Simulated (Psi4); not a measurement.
Input for Psi4:
```
memory 2 GB

molecule {
0 1
O    -0.00000000   -0.00000000   -1.49108470
Si    0.00000000    0.00000000    0.00000000
O     0.00000000    0.00000000    1.49108470
}

set {
  basis 3-21g
}

energy('wb97m-v')
print_variables()
```

**Question.** What number of basis functions does Psi4 with WB97M-V/3-21G give?

**Answer.** 31

**Question.** Estimate the nuclear repulsion energy that WB97M-V/3-21G returns for this input.

**Answer.** 90.8529 Eh

**Question.** What is the computed total energy (WB97M-V/3-21G)?

**Answer.** -437.4570 Eh
